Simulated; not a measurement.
The astatine anion At-, [Rn], held by a Watson sphere: a shell of charge +1 at radius R that stands for the Madelung well of a crystal (potential energy -1/R inside, -1/r outside, in hartree with lengths in bohr). Method: scalar-relativistic Kohn-Sham, r2SCAN, spin-polarised, spherical densities, finite nucleus; meta-GGA in the generalised Kohn-Sham scheme; Fermi nuclear charge, rms radius of each element as measured or else 0.836 A^(1/3) + 0.57 fm; computed with a radial shooting solver on a logarithmic mesh with Libxc functionals.

R (bohr)	e(5d) (eV)	e(6s) (eV)	e(6p) (eV)	<r> 6p (bohr)	sum of <r^2> (bohr^2)	X-ray form factor at sin(theta)/lambda = 0.3 1/angstrom
3.41	-39.413	-19.265	-6.817	2.708	87.67	63.668
4.47	-38.551	-18.221	-5.820	2.783	91.06	63.691
4.58	-38.466	-18.126	-5.724	2.788	91.32	63.691
4.74	-38.343	-17.991	-5.587	2.795	91.66	63.693
4.82	-38.283	-17.925	-5.520	2.798	91.82	63.693
4.85	-38.260	-17.900	-5.495	2.799	91.88	63.693
5.7	-37.663	-17.269	-4.853	2.823	93.15	63.696

Cost: 7 timed runs behind this took 0.23 to 0.25 s of wall time each (median 0.25 s), on one thread (processor not recorded).
